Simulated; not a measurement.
Species: Si29H27(Br)9 nanodot, groups spread as far apart as possible, charge 0, multiplicity 1, gas phase. Level: PBE-D3(BJ)/def2-SVP.  1 Ha = 27.2114 eV.

```tsv
state (all at the geometry of the parent)	total energy (Ha)
parent, N electrons	-31566.82433
N − 1 electrons	-31566.55277
N + 1 electrons	-31566.90009
```

The Kohn–Sham HOMO–LUMO gap of the parent is 2.78 eV, and the atom farthest from the centroid lies 5.9 Å from it.

### Question
Work out the vertical ionisation energy, the vertical electron affinity and the fundamental gap. Read what the fundamental gap exceeds the Kohn–Sham gap by as a charging energy e²/C, and give C and the radius of a conducting sphere of that capacitance.

### Answer
IE = E(N − 1) − E(N) = 0.27156 Ha = 7.39 eV. EA = E(N) − E(N + 1) = 0.07576 Ha = 2.06 eV. Both are measured against an electron at rest far away. Fundamental gap IE − EA = 5.33 eV. The basis has no diffuse functions, which puts the anion too high, so the affinity is too small and the gap too large. Charging energy U = 5.33 − 2.78 = 2.55 eV. C = e²/U = 0.1602 aF·eV / 2.55 eV = 0.063 aF. A sphere has C = 4πε₀R, so R = 14.40 eV·Å / U = 5.6 Å, against 5.9 Å to the farthest nucleus. The reading is a model: it holds as far as a semilocal functional adds the electron as a classical charge, and a dielectric around the species lowers U.
